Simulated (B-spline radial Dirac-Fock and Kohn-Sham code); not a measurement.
**Electron momentum distribution of Fm⁵⁵⁺: Compton profiles**

System: fermium as Fm⁵⁵⁺, [Kr] 4d9.

Level of theory: the impulse approximation on relativistic Hartree-Fock (Dirac-Fock) wave functions, averaged over the configuration; a radial B-spline solver. pz is in atomic units of momentum; subshell profiles are per electron, for a selection of subshells; open shells are spread over both j values by their weights.

```
  pz  J total  J 1s1/2   J 3d5/2   J 4d3/2   J 4d5/2
   0    1.604  0.00647    0.0223    0.0450    0.0462
0.78    1.599  0.00647    0.0223    0.0450    0.0462
 1.1    1.593  0.00647    0.0223    0.0450    0.0462
 1.5    1.582  0.00646    0.0223    0.0450    0.0462
 2.2    1.556  0.00646    0.0223    0.0450    0.0461
 3.1    1.506  0.00645    0.0223    0.0449    0.0460
 4.3    1.412  0.00644    0.0223    0.0441    0.0451
   6    1.232  0.00642    0.0223    0.0406    0.0411
 8.5   0.9339  0.00637    0.0219    0.0292    0.0287
  12   0.6163  0.00627    0.0202    0.0116    0.0108
  17   0.3892  0.00608    0.0154   0.00297   0.00297
  24   0.2238  0.00573   0.00800   0.00248   0.00255
  33   0.1141  0.00518   0.00269   0.00127   0.00118
  47  0.04660  0.00423  0.000451  0.000263  0.000215
  66  0.01844  0.00302  4.99e-05  3.37e-05  2.36e-05
```

J(0) = 1.604. The 4d5/2 subshell gives the largest part, 16 %.

Mean momentum ⟨p⟩ by subshell (a.u.): 1s1/2 132, 2s1/2 46.8, 2p1/2 60.3, 2p3/2 45.6, 3s1/2 23.1, 3p1/2 27.3, 3p3/2 23.1, 3d3/2 27.6, 3d5/2 26.4, 4s1/2 13.6, 4p1/2 15.2, 4p3/2 13.7, 4d3/2 15.5, 4d5/2 15.0.

Values without a named source are computed, but for edge energies of neutral atoms, which are taken from tables.
